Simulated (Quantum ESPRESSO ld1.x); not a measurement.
Input file for ld1.x (Quantum ESPRESSO 7.5):

```
 &input
    atom='Bk',
    iswitch=1,
    rel=2,
    dft='PBESOL',
    config='[Rn] 5f9 7s2',
    rel_dist='average',
    lsmall=.true.,
    prefix='ld1',
    max_out_wfc=37,
    file_charge='ld1.rho',
 /
```

Command: `OMP_NUM_THREADS=1 ld1.x < ld1.in > ld1.out`

Standard output:

```
     Program LD1 v.7.5 starts

 classical turning point too close to mesh           7           0          -1
 classical turning point too close to mesh           5           3           3
 classical turning point too close to mesh           5           3          -4
     --------------------------- All-electron run ----------------------------

     dirac relativistic calculation

     atomic number is 97.00
     dft =PBESOL   lsd =0 sic =0 latt =0  beta=0.20 tr2=1.0E-14
     Exchange-correlation= PBESOL
                           (   1   4  10   8   0   0   0)
     mesh =2149 r(mesh) = 100.41273 a.u. xmin = -8.00 dx = 0.00800
     1 Ry =  13.60569312 eV, c = 137.03599908

     n l j   nl                  e(Ry)          e(Ha)          e(eV)
     Spin orbit split results
     1 0 0.5 1S 1( 2.00)     -9699.5044     -4849.7522   -131968.4807
     2 0 0.5 2S 1( 2.00)     -1848.6617      -924.3308    -25152.3237
     2 1 0.5 2P 1( 2.00)     -1784.8585      -892.4292    -24284.2365
     2 1 1.5 2P 1( 4.00)     -1417.3659      -708.6830    -19284.2461
     3 0 0.5 3S 1( 2.00)      -474.3616      -237.1808     -6454.0180
     3 1 0.5 3P 1( 2.00)      -445.4997      -222.7499     -6061.3325
     3 1 1.5 3P 1( 4.00)      -359.6383      -179.8192     -4893.1287
     4 0 0.5 4S 1( 2.00)      -124.4456       -62.2228     -1693.1686
     4 1 0.5 4P 1( 2.00)      -111.2732       -55.6366     -1513.9486
     4 1 1.5 4P 1( 4.00)       -88.2860       -44.1430     -1201.1921
     3 2 1.5 3D 1( 4.00)      -315.1866      -157.5933     -4288.3325
     3 2 2.5 3D 1( 6.00)      -298.3365      -149.1682     -4059.0744
     5 0 0.5 5S 1( 2.00)       -28.2033       -14.1017      -383.7255
     5 1 0.5 5P 1( 2.00)       -22.8921       -11.4460      -311.4627
     5 1 1.5 5P 1( 4.00)       -17.0972        -8.5486      -232.6196
     4 2 1.5 4D 1( 4.00)       -67.7107       -33.8554      -921.2515
     4 2 2.5 4D 1( 6.00)       -63.5710       -31.7855      -864.9272
     6 0 0.5 6S 1( 2.00)        -3.9861        -1.9931       -54.2340
     5 2 1.5 5D 1( 4.00)        -9.3907        -4.6953      -127.7663
     5 2 2.5 5D 1( 6.00)        -8.5299        -4.2649      -116.0546
     4 3 2.5 4F 1( 6.00)       -36.4606       -18.2303      -496.0718
     4 3 3.5 4F 1( 8.00)       -35.3342       -17.6671      -480.7462
     6 1 0.5 6P 1( 2.00)        -2.4370        -1.2185       -33.1568
     6 1 1.5 6P 1( 4.00)        -1.5445        -0.7723       -21.0147
     5 3 2.5 5F 1( 3.86)        -0.3171        -0.1585        -4.3139
     5 3 3.5 5F 1( 5.14)        -0.2103        -0.1051        -2.8606
     7 0 0.5 7S 1( 2.00)        -0.2930        -0.1465        -3.9868
     Averaged results
     1 0     1S 1( 2.00)     -9699.5044     -4849.7522   -131968.4807
     2 0     2S 1( 2.00)     -1848.6617      -924.3308    -25152.3237
     2 1     2P 1( 6.00)     -1539.8635      -769.9317    -20950.9096
     3 0     3S 1( 2.00)      -474.3616      -237.1808     -6454.0180
     3 1     3P 1( 6.00)      -388.2588      -194.1294     -5282.5300
     4 0     4S 1( 2.00)      -124.4456       -62.2228     -1693.1686
     4 1     4P 1( 6.00)       -95.9484       -47.9742     -1305.4442
     3 2     3D 1(10.00)      -305.0765      -152.5383     -4150.7776
     5 0     5S 1( 2.00)       -28.2033       -14.1017      -383.7255
     5 1     5P 1( 6.00)       -19.0288        -9.5144      -258.9006
     4 2     4D 1(10.00)       -65.2269       -32.6134      -887.4569
     6 0     6S 1( 2.00)        -3.9861        -1.9931       -54.2340
     5 2     5D 1(10.00)        -8.8742        -4.4371      -120.7393
     4 3     4F 1(14.00)       -35.8169       -17.9085      -487.3143
     6 1     6P 1( 6.00)        -1.8420        -0.9210       -25.0621
     5 3     5F 1( 9.00)        -0.2560        -0.1280        -3.4835
     7 0     7S 1( 2.00)        -0.2930        -0.1465        -3.9868

     final scf error:  5.2E-15 reached in  29 iterations

     Etot =  -64442.896081 Ry,  -32221.448040 Ha, -876790.268032 eV

     Ekin =   81719.774218 Ry,   40859.887109 Ha, 1111854.170086 eV
     Encl = -168969.686175 Ry,  -84484.843087 Ha,-2298949.697180 eV
     Eh   =   23849.996302 Ry,   11924.998151 Ha,  324495.730671 eV
     Exc  =   -1042.980426 Ry,    -521.490213 Ha,  -14190.471609 eV

     normalization and overlap integrals

     s(1S/1S) =  1.000000  <r> =   0.0126  <r2> =    0.0002  r(max) =   0.0074
     s(1S/2S) = -0.000000
     s(1S/3S) = -0.000000
     s(1S/4S) =  0.000000
     s(1S/5S) = -0.000000
     s(1S/6S) = -0.000000
     s(1S/7S) = -0.000000
     s(2S/2S) =  1.000000  <r> =   0.0519  <r2> =    0.0033  r(max) =   0.0446
     s(2S/3S) = -0.000000
     s(2S/4S) = -0.000000
     s(2S/5S) =  0.000000
     s(2S/6S) =  0.000000
     s(2S/7S) = -0.000000
     s(2P/2P) =  1.000000  <r> =   0.0418  <r2> =    0.0022  r(max) =   0.0321
     s(2P/3P) =  0.000000
     s(2P/4P) =  0.000000
     s(2P/5P) =  0.000000
     s(2P/6P) =  0.000000
     s(2P/2P) =  1.000000  <r> =   0.0527  <r2> =    0.0034  r(max) =   0.0411
     s(2P/3P) =  0.000000
     s(2P/4P) =  0.000000
     s(2P/5P) =  0.000000
     s(2P/6P) =  0.000000
     s(3S/3S) =  1.000000  <r> =   0.1356  <r2> =    0.0212  r(max) =   0.1261
     s(3S/4S) =  0.000000
     s(3S/5S) =  0.000000
     s(3S/6S) =  0.000000
     s(3S/7S) =  0.000000
     s(3P/3P) =  1.000000  <r> =   0.1271  <r2> =    0.0190  r(max) =   0.1164
     s(3P/4P) =  0.000000
     s(3P/5P) =  0.000000
     s(3P/6P) =  0.000000
     s(3P/3P) =  1.000000  <r> =   0.1467  <r2> =    0.0250  r(max) =   0.1355
     s(3P/4P) =  0.000000
     s(3P/5P) =  0.000000
     s(3P/6P) =  0.000000
     s(4S/4S) =  1.000000  <r> =   0.2934  <r2> =    0.0974  r(max) =   0.2806
     s(4S/5S) =  0.000000
     s(4S/6S) =  0.000000
     s(4S/7S) =  0.000000
     s(4P/4P) =  1.000000  <r> =   0.2909  <r2> =    0.0965  r(max) =   0.2762
     s(4P/5P) =  0.000000
     s(4P/6P) =  0.000000
     s(4P/4P) =  1.000000  <r> =   0.3289  <r2> =    0.1229  r(max) =   0.3114
     s(4P/5P) =  0.000000
     s(4P/6P) =  0.000000
     s(3D/3D) =  1.000000  <r> =   0.1261  <r2> =    0.0187  r(max) =   0.1041
     s(3D/4D) =  0.000000
     s(3D/5D) =  0.000000
     s(3D/3D) =  1.000000  <r> =   0.1318  <r2> =    0.0202  r(max) =   0.1092
     s(3D/4D) =  0.000000
     s(3D/5D) =  0.000000
     s(5S/5S) =  1.000000  <r> =   0.6012  <r2> =    0.4044  r(max) =   0.5765
     s(5S/6S) =  0.000000
     s(5S/7S) =  0.000000
     s(5P/5P) =  1.000000  <r> =   0.6217  <r2> =    0.4343  r(max) =   0.5905
     s(5P/6P) =  0.000000
     s(5P/5P) =  1.000000  <r> =   0.7023  <r2> =    0.5538  r(max) =   0.6605
     s(5P/6P) =  0.000000
     s(4D/4D) =  1.000000  <r> =   0.3235  <r2> =    0.1205  r(max) =   0.2992
     s(4D/5D) =  0.000000
     s(4D/4D) =  1.000000  <r> =   0.3345  <r2> =    0.1287  r(max) =   0.3089
     s(4D/5D) = -0.000000
     s(6S/6S) =  1.000000  <r> =   1.3308  <r2> =    1.9815  r(max) =   1.2132
     s(6S/7S) =  0.000000
     s(5D/5D) =  1.000000  <r> =   0.7742  <r2> =    0.6810  r(max) =   0.7042
     s(5D/5D) =  1.000000  <r> =   0.8022  <r2> =    0.7312  r(max) =   0.7271
     s(4F/4F) =  1.000000  <r> =   0.3190  <r2> =    0.1186  r(max) =   0.2611
     s(4F/5F) =  0.000000
     s(4F/4F) =  1.000000  <r> =   0.3243  <r2> =    0.1224  r(max) =   0.2632
     s(4F/5F) = -0.000000
     s(6P/6P) =  1.000000  <r> =   1.4909  <r2> =    2.5071  r(max) =   1.3143
     s(6P/6P) =  1.000000  <r> =   1.7691  <r2> =    3.5453  r(max) =   1.5300
     s(5F/5F) =  1.000000  <r> =   1.2270  <r2> =    1.9075  r(max) =   0.8881
     s(5F/5F) =  1.000000  <r> =   1.2848  <r2> =    2.1322  r(max) =   0.9096
     s(7S/7S) =  1.000000  <r> =   3.9586  <r2> =   17.8246  r(max) =   3.3244

     ------------------------ End of All-electron run ------------------------
```

Run on one thread of a shared host, so times are rough (Intel(R) Xeon(R) Processor @ 2.60GHz): 0.79 s of CPU time, 1.5 s wall, 29 iterations on 2149 mesh points.
